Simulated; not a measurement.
Fractional charge and spin in the 6s shell of americium: the spin-up occupation runs from 0 to 1 and the spin-down occupation from 0 to 1; the fullest corner is Am2+, [Xe] 4f14 5d10 5f(up 3.5, down 3.5) 6p6 6s(up 1, down 1). Calculated with a radial shooting solver on a logarithmic mesh with Libxc functionals: scalar-relativistic Kohn-Sham, PBE, spin-polarised, spherical densities, finite nucleus; Fermi nuclear charge, rms radius of each element as measured or else 0.836 A^(1/3) + 0.57 fm. Energy (eV) minus the two flat planes that join the four corners (they meet along the diagonal where the two added fractions sum to one electron); zero is where a piecewise linear energy would lie.

| down \ up | 0 | 0.5 | 1 |
|---|---|---|---|
| 0 | 0.000 | -1.698 | 0.000 |
| 0.5 | -1.698 | 0.204 | -1.587 |
| 1 | 0.000 | -1.587 | 0.000 |

Corners above the fullest one (they belong to Am3+ and the next ion): (up 1, down 0) 70.524 eV, (up 0, down 1) 70.524 eV, (up 0, down 0) 155.03 eV. With half an added electron in each spin the energy lies 0.204 eV from the planes, and with half an added electron in spin up alone -1.698 eV. The planes are only a guide here: the flat-plane condition holds for ground states with one frontier orbital, while this shell lies below other occupied shells, so the corners above the fullest one are inner-hole states and not the ground states of those ions.

Run times: 6 timed runs behind this took 0.27 to 0.29 s of wall time each (median 0.28 s), on one thread (processor not recorded).
